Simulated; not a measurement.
Consider the ligand exchange at the Si–C bond: `OB(O)OC[SiH3]` + `N=C[O][AlH2]` → `[AlH2][O]/C=N\[SiH3]` + `COB(O)O`.

Program: an electronic-structure code. Geometries: PBE0-D4/def2-TZVP. ΔE: electronic, gas phase. CCSD(T)/CBS is the MP2 limit (def2-TZVPP, def2-QZVPP) plus CCSD(T) − MP2 in def2-TZVPP, frozen cores. Functionals use def2-TZVPP. Each species was taken in one conformer, which may not be the lowest.

`OB(O)OC[SiH3]`:

```xyz
13

O    -1.798    1.175   -1.178
B    -1.172   -0.038   -1.311
O    -1.561   -0.883   -2.304
O    -0.162   -0.475   -0.500
C     0.317    0.323    0.564
Si    1.701   -0.611    1.453
H    -1.468    1.713   -0.456
H    -2.271   -0.509   -2.830
H    -0.482    0.550    1.285
H     0.710    1.283    0.199
H     2.191    0.242    2.570
H     1.179   -1.889    1.998
H     2.815   -0.881    0.510
```

`N=C[O][AlH2]`:

Z-matrix (Å, degrees):
```
C
O 1 1.340
N 1 1.258 2 128.6
H 1 1.091 2 112.1 3 178.7
Al 2 1.708 1 137.3 3 39.8
H 3 1.021 1 111.9 2 -0.8
H 5 1.578 2 118.5 1 5.2
H 5 1.572 2 114.8 1 -175.4
```

`[AlH2][O]/C=N\[SiH3]`:

Cartesian coordinates in Å:
```
Al 0.148 -1.873 1.758
O 0.056 -0.654 0.553
C 0.183 -0.664 -0.785
N 0.086 0.339 -1.527
Si -0.236 1.946 -0.942
H -0.077 -1.374 3.230
H 0.443 -3.349 1.282
H 0.388 -1.659 -1.203
H 0.831 2.414 -0.014
H -0.275 2.854 -2.113
H -1.547 2.020 -0.240
```

`COB(O)O`:

Cartesian coordinates in Å:
```
C -0.629 0.864 1.110
O 0.074 0.800 -0.114
B 0.379 -0.406 -0.666
O 1.060 -0.454 -1.852
O 0.011 -1.566 -0.047
H -1.610 0.388 1.028
H -0.072 0.374 1.912
H -0.762 1.917 1.358
H 1.261 0.423 -2.185
H 0.288 -2.339 -0.544
```

CCSD(T)/CBS gives -0.80 eV.

Problem. Another level gave -0.81 eV. Which?
A. MP2/def2-TZVPP
B. PBE/def2-TZVPP
C. HF/def2-TZVPP
D. r2SCAN/def2-TZVPP

Solution. D. r2SCAN -0.81, MP2/def2-TZVPP -0.86, HF/def2-TZVPP -0.94, PBE -0.73 eV.

Largest T1 diagnostic among the species: 0.015.

In def2-TZVPP, CCSD(T) changes the Hartree–Fock value by +0.14 eV (the triples alone add +0.01 eV) and MP2 changes it by +0.08 eV. From PBE to PBE0 (25 % exact exchange), in def2-TZVPP and without D4, ΔE moves by −0.04 eV.

CCSD(T)/CBS has its own doubt, a few kJ/mol and more with outer-core shells, so smaller differences from it don't rank the levels.

Wall-clock times of runs on species here (8 to 13 atoms): PBE0-D4/def2-TZVPP single point (4 runs), 1.5 to 5.5 s each on 2 to 4 threads, plus one NVIDIA H100 GPU for one of the runs; MP2/def2-QZVPP single point (4 runs), 3 to 37 s each on 2 to 4 threads, plus one NVIDIA H100 GPU for one of the runs; CCSD(T)/def2-TZVPP single point (4 runs), 4.1 s to 3.8 min each on 2 to 4 threads, plus one NVIDIA H100 GPU for one of the runs; PBE0-D4/def2-TZVP vibrational analysis (2 runs), 72 to 99 s each on 2 to 4 threads. They ran on various AMD EPYC and Arm Neoverse processors. The hosts and some GPUs were shared, so the times are rough. The program was a development build.
